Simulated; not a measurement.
Gas-phase electronic energies from the program, PBE0-D4/def2-TZVP geometries. CCSD(T)/CBS is the MP2 limit (def2-TZVPP, def2-QZVPP) plus CCSD(T) − MP2 in def2-TZVPP, frozen cores. This one scheme is used for every species. DFT in def2-TZVPP. Each species was taken in one conformer, which may not be the lowest.

`C[SiH](N)O` + HCl → `C[SiH](O)Cl` + NH₃  (ligand exchange at the Si–N bond)

`C[SiH](N)O`:

```xyz
11

C     0.846    0.659    0.990
Si   -0.279   -0.530    0.103
N    -0.024   -0.293   -1.577
O    -1.874   -0.311    0.463
H     0.673    0.610    2.068
H     1.897    0.417    0.811
H     0.674    1.689    0.667
H    -0.040   -1.921    0.570
H    -0.414   -0.918   -2.263
H     0.826    0.131   -1.909
H    -2.283    0.466    0.077
```

HCl:

```xyz
2

Cl    0.463   -0.418    0.140
H    -0.463    0.418   -0.140
```

`C[SiH](O)Cl`:

```xyz
9

C    -0.987    0.606    0.267
Si    0.400   -0.608    0.090
O     1.863    0.102   -0.094
Cl   -0.015   -1.791   -1.552
H    -1.934    0.084    0.418
H    -0.809    1.260    1.125
H    -1.083    1.227   -0.628
H     0.541   -1.496    1.261
H     2.026    0.616   -0.887
```

NH₃:

Z-matrix (Å, degrees):
```
N
H 1 1.013
H 1 1.013 2 107.1
H 1 1.013 2 107.1 3 -114.5
```

```csv
level,ΔE (kJ/mol),difference from CCSD(T)/CBS
LDA (SPW92),-44.6,4.6
BLYP-D4,-49.4,-0.2
revPBE,-55.6,-6.4
BLYP,-50.0,-0.8
PBE0,-52.6,-3.4
BHLYP,-48.5,0.7
LC-ωPBE,-48.1,1.1
RPA@PBE/def2-TZVPP,-44.0,5.2
MP2/def2-SVP,-48.6,0.6
CCSD(T)/def2-SVP,-46.8,2.4
SCS-MP2/def2-TZVPP,-48.1,1.1
CCSD/def2-TZVPP,-45.5,3.7
CCSD(T)/def2-TZVPP,-46.2,3.0
MP2/def2-QZVPP,-51.4,-2.2
SCS-MP2/def2-QZVPP,-49.7,-0.5
HF/CBS(def2),-49.6,-0.4
CCSD(T)/CBS,-49.2,0
```

Largest T1 diagnostic among the species: 0.010.

Leaving LDA and LC-ωPBE aside and taking each functional with its dispersion term where it has one, the values, not all of them listed here, spread over 7.4 kJ/mol, from B97M-V to CAM-B3LYP-D4. LDA lies +8.5 kJ/mol from PBE without D4.

CCSD(T)/CBS has its own doubt, a few kJ/mol and more with outer-core shells, so smaller differences from it don't rank the levels.

Wall-clock times of runs on species here (2 to 11 atoms): LC-wPBE/def2-TZVPP single point, 0.75 s; PBE0-D4/def2-TZVPP single point (4 runs), 0.2 to 4.2 s each; CAM-B3LYP-D4/def2-TZVPP single point (4 runs), 0.25 to 4.5 s each; B97M-V/def2-TZVPP single point (4 runs), 0.7 to 13 s each; MP2/def2-QZVPP single point (2 runs), 25 to 26 s each; PBE0-D4/def2-TZVP vibrational analysis (4 runs), 1.5 s to 2.5 min each. They ran on 2 threads of AMD EPYC 7R13 (where recorded). Some hosts were shared, so the times are rough. The program was a development build.
